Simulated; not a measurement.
Cost and result for the atomization energy of C₈H₁₈S (`CCCCSCCCC`) (27 atoms, 26 bonds).

```xyz
27

C    -1.5952    0.8270   -2.5697
C    -2.4631   -0.2841   -2.0000
C    -1.9382   -0.8765   -0.6966
C    -1.9756    0.0984    0.4663
S    -1.4476   -0.5891    2.0502
C     0.2779   -1.0084    1.7249
C     1.1693    0.1604    1.3518
C     2.6258   -0.2483    1.1903
C     3.5213    0.9136    0.7971
H    -1.9781    1.1733   -3.5322
H    -0.5697    0.4795   -2.7271
H    -1.5520    1.6940   -1.9066
H    -2.5445   -1.0883   -2.7383
H    -3.4828    0.0871   -1.8439
H    -0.9106   -1.2232   -0.8545
H    -2.5235   -1.7604   -0.4265
H    -3.0038    0.4245    0.6505
H    -1.3954    0.9992    0.2559
H     0.6177   -1.4586    2.6624
H     0.3298   -1.7943    0.9659
H     1.0805    0.9384    2.1174
H     0.8207    0.6092    0.4149
H     2.9831   -0.6891    2.1281
H     2.6983   -1.0409    0.4365
H     4.5621    0.6003    0.6890
H     3.4888    1.7068    1.5490
H     3.2047    1.3497   -0.1546
```

The species carries charge 0 and has multiplicity 1. The structure was optimised at the PBE0-D4/def2-TZVP level. It is one conformer, not always the lowest. Program: an electronic-structure code. All runs use 5 threads of an AMD EPYC 7R13 on a shared host and a share of an NVIDIA H100 80 GB. Times are those of one run each, without the atoms' runs, and a repeat can differ threefold. Electronic energies, without spin–orbit coupling; frozen cores. CCSD(T)/CBS adds CCSD(T) − MP2 in def2-TZVPP to the MP2 limit, and its time is that of the two runs behind it. T1 = 0.009. B3LYP takes the VWN-RPA correlation (the form of Gaussian; ORCA's B3LYP/G).

CCSD(T)/CBS is a level of theory with its own doubt, some kJ/mol a heavy atom from the limit and from the frozen cores, so smaller differences don't rank the functionals.

```csv
level,functions,wall time,atomization (kcal/mol),difference from CCSD(T)/CBS,per bond
revPBE-D4/def2-TZVPP,542,13 s,2530.6,-5.3,-0.2
LDA (SPW92)/def2-TZVPP,542,15 s,2875.6,339.7,13.1
PBE-QIDH/def2-TZVPP,542,16 s,2536.2,0.3,0.0
CCSD(T)/def2-SVP,220,16 s,2438.3,-97.6,-3.8
B97M-V/def2-TZVPP,542,17 s,2541.8,5.9,0.2
ωB97X-V/def2-TZVPP,542,19 s,2541.1,5.2,0.2
B3LYP-D4/def2-TZVPP (with forces),542,19 s,2536.6,0.7,0.0
r2SCAN-D4/def2-TZVPP (with forces),542,19 s,2542.0,6.1,0.2
PBE-D4/def2-TZVPP (with forces),542,31 s,2581.6,45.7,1.8
MP2/def2-QZVPP,1066,34 s,2536.4,0.5,0.0
BLYP-D4/def2-TZVPP,542,36 s,2519.8,-16.1,-0.6
CCSD(T)/def2-TZVPP,542,2.5 min,2482.2,-53.7,-2.1
CCSD(T)/CBS(def2),–,3 min,2535.9,0.0,0.0
```

The D4 term adds +23.1 kcal/mol with B3LYP and +12.6 kcal/mol with PBE0; it sums over pairs of atoms, weighted by their polarisabilities, and B3LYP, whose exchange is more repulsive, gets the larger term. From BLYP to BHLYP (50 % exact exchange), in def2-TZVPP and without D4, the atomization energy moves by −20.3 kcal/mol: exact exchange takes away binding that semilocal exchange gives to molecules. Leaving LDA and LC-ωPBE aside and taking each functional with its dispersion term where it has one, the values, not all of them listed here, spread over 97.6 kcal/mol, from BHLYP-D4 to PBE-D4. LDA lies +308.7 kcal/mol from PBE without D4, its usual overbinding.
